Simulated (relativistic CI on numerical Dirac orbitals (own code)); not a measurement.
Radial Dirac CI calculation of Po.

Command:

```sh
python run_levels.py task.json out
```

Input:

```
atom Po  Z=84  charge=0  electrons=84
nucleus A=209  rms_radius_fm=5.5628
hamiltonian dirac-coulomb  breit=on  qed=on  c_scale=1
orbitals kli  potential=per-configuration
slater_scale 1
correlation none
mixing on
grid step=0.15 r_max=323.6
scf mixing=0.4 start=green max_iterations=81 tolerance=2e-08 node_fill=0.05
configurations
  [Xe] 4f14 5d10 6s2 6p4
  [Xe] 4f14 5d10 6s2 6p3 6d
  [Xe] 4f14 5d10 6s2 6p3 7s
  [Xe] 4f14 5d10 6s 6p5
  [Xe] 4f14 5d10 6s2 6p3 7p
end
```

Output:

```
SCF 1: [Xe] 4f14 5d10 6s2 6p4
 iter      energy (Ha)   residual   last orbital (Ha)
    1    -22213.630604   2.04e+00     -0.42860
    2    -22229.122372   6.97e-01     -0.24921
    3    -22230.332762   3.17e-01     -0.26722
    4    -22230.584473   3.06e-02     -0.30656
    5    -22230.574201   4.36e-02     -0.28965
    6    -22230.583883   2.88e-03     -0.29805
    7    -22230.583795   2.96e-04     -0.29779
    8    -22230.583798   3.58e-04     -0.29786
    9    -22230.583752   1.73e-06     -0.29781
   10    -22230.583752   1.22e-06     -0.29780
   11    -22230.583752   8.98e-08     -0.29781
   12    -22230.583752   4.17e-09     -0.29781
SCF 2: [Xe] 4f14 5d10 6s2 6p3 6d
 iter      energy (Ha)   residual   last orbital (Ha)
    1    -22213.851703   1.98e+00     -0.06361
    2    -22228.835316   6.98e-01     -0.05790
    3    -22230.080186   3.15e-01     -0.05996
    4    -22230.324795   5.99e-02     -0.06161
    5    -22230.324934   1.47e-02     -0.06003
    6    -22230.327887   3.10e-03     -0.06002
    7    -22230.327614   8.98e-04     -0.05986
    8    -22230.327746   1.65e-04     -0.05985
    9    -22230.327737   7.98e-05     -0.05983
   10    -22230.327727   1.41e-06     -0.05983
   11    -22230.327727   4.89e-07     -0.05983
   12    -22230.327727   8.06e-08     -0.05983
   13    -22230.327727   3.54e-08     -0.05983
   14    -22230.327727   1.73e-08     -0.05983
SCF 3: [Xe] 4f14 5d10 6s2 6p3 7s
 iter      energy (Ha)   residual   last orbital (Ha)
    1    -22213.887765   1.99e+00     -0.13536
    2    -22228.894074   6.98e-01     -0.11405
      ... 24 steps not shown
SCF 5: [Xe] 4f14 5d10 6s2 6p3 7p
 iter      energy (Ha)   residual   last orbital (Ha)
    1    -22213.870060   1.98e+00     -0.08186
    2    -22228.850369   6.98e-01     -0.07217
    3    -22230.098344   3.12e-01     -0.07189
    4    -22230.344255   3.84e-02     -0.07287
    5    -22230.338275   2.43e-02     -0.07236
    6    -22230.343115   1.96e-03     -0.07250
    7    -22230.343118   4.75e-04     -0.07251
    8    -22230.343057   5.50e-05     -0.07251
    9    -22230.343045   3.22e-05     -0.07251
   10    -22230.343050   3.50e-07     -0.07251
   11    -22230.343050   9.80e-08     -0.07251
   12    -22230.343050   1.15e-08     -0.07251
orbital energies (Ha): 5s -6.3597  5p1/2 -4.7023  5p3/2 -3.7219  5d3/2 -1.3886  5d5/2 -1.2662  6s -0.7237  6p1/2 -0.3834  6p3/2 -0.2978
configuration averages (Ha): Dirac-Coulomb, Breit, QED
  6s2 6p4                     -22230.583752   26.982281   18.653935
  6s2 6p3 6d                  -22230.327727   26.981841   18.654043
  6s2 6p3 7s                  -22230.384286   26.981901   18.654184
  6s 6p5                      -22230.130242   26.982222   18.652151
  6s2 6p3 7p                  -22230.343050   26.981913   18.654054
levels: no., configuration, term, J, E (cm-1), weight
   1 6s2 6p4                3P   2                0.0  0.82
   2 6s2 6p4                3P   0             8979.0  0.61
   3 6s2 6p4                3P   1            17007.7  1.00
   4 6s2 6p4                1D   2            23686.9  0.82
   5 6s2 6p3 7s             5S*  2            33923.0  0.63
   6 6s2 6p3 7s             3S*  1            36901.4  0.51
   7 6s2 6p3 7p             5P   1            42859.8  0.45
   8 6s2 6p3 7p             5P   2            42942.6  0.48
   9 6s2 6p3 7p             5P   3            43905.1  0.61
  10 6s2 6p3 7p             3P   1            44298.0  0.49
  11 6s2 6p3 7p             3P   2            45113.0  0.57
  12 6s2 6p3 7p             3P   0            46054.1  0.79
  13 6s2 6p3 6d             5D*  2            46122.3  0.43
  14 6s2 6p3 6d             5D*  3            46204.7  0.58
lowest total energy -22185.016816 Ha
warning: orbitals of one symmetry overlap by 3.2e-04
end: converged
```

Against the reference input this run has: grid step 0.15. The reference run ends at -22185.270808 Ha with Breit and QED terms. The iteration limit was 81 against 150. This setting is bad on purpose; its numbers may not be properties of the ion.

With so few configurations and no correlation, terms lie too far apart (by 10 to 50 % or more near neutrality), their order can be wrong, and levels of other configurations are missing.
